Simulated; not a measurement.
Geometry optimisation, RKS B3LYP/def2-SVP.

Input:

```yaml
crystal:
  periodic: [false, false, false]
  atoms:
    - { symbol: B, position_ang: [-1.7977, 0.8161, 0.1461] }
    - { symbol: S, position_ang: [-1.3903, -0.8039, 0.8854] }
    - { symbol: Al, position_ang: [0.7948, -0.3421, 0.7178] }
    - { symbol: "N", position_ang: [1.8552, -0.7777, -0.8662] }
    - { symbol: H, position_ang: [-2.0097, 1.7924, 0.8144] }
    - { symbol: H, position_ang: [-1.9662, 0.9824, -1.0373] }
    - { symbol: H, position_ang: [1.6091, 0.3771, 1.9453] }
    - { symbol: H, position_ang: [2.62929, -1.37842, -0.50829] }
    - { symbol: H, position_ang: [2.28795, 0.15708, -1.06532] }
basis:
  gaussian: { orbitals: def2-SVP }
hamiltonian:
  xc: b3lyp
relax:
  f_tol: 0.015
  max_steps: 40
```

Command:

```bash
$ dft run input.yaml --threads 1 --pin off --max-ram 2048MiB --backend cpu --events-out ev --progress --plain --runs-dir out
```

Where does it end, and by what steps?

It did not converge within its limit. The force dipped under the threshold on the way, but the program's further checks kept it going. After 39 steps the energy has fallen by 1.498 eV; H6 moved furthest, 1.67 Å.

| step | energy less start (eV) | largest force component (eV/Å) | accepted |
| --- | --- | --- | --- |
| 0 | 0.0000 | 1.937 | yes |
| 2 | -0.3276 | 1.551 | yes |
| 4 | -0.6734 | 1.340 | yes |
| 6 | -0.9578 | 0.850 | yes |
| 8 | -1.2034 | 0.527 | yes |
| 10 | -1.3815 | 0.410 | yes |
| 12 | -1.4854 | 0.117 | yes |
| 14 | -1.4902 | 0.056 | yes |
| 16 | -1.4921 | 0.018 | yes |
| 18 | -1.4855 | 0.286 | no |
| 20 | -1.4933 | 0.044 | yes |
| 22 | -1.4907 | 0.100 | no |
| 24 | -1.4947 | 0.034 | yes |
| 26 | -1.4954 | 0.053 | yes |
| 28 | -1.4961 | 0.083 | yes |
| 30 | -1.4966 | 0.115 | yes |
| 32 | -1.4972 | 0.076 | yes |
| 34 | -1.4978 | 0.041 | yes |
| 36 | -1.4981 | 0.041 | yes |
| 38 | -1.4970 | 0.115 | no |
| 39 | -1.4984 | 0.024 | yes |

```xyz
9
Properties=species:S:1:pos:R:3
B -2.068 0.790 0.262
S -1.059 -0.480 -0.504
Al 0.945 0.065 0.303
N 2.322 -0.851 -0.333
H -1.599 1.623 0.996
H -3.246 0.777 0.010
H 1.154 1.198 1.374
H 2.276 -1.593 -1.026
H 3.288 -0.706 -0.050
```

The run took 2.4 min on 1 thread of Arm Neoverse V2, on a shared host, peak memory 0.17 GiB.
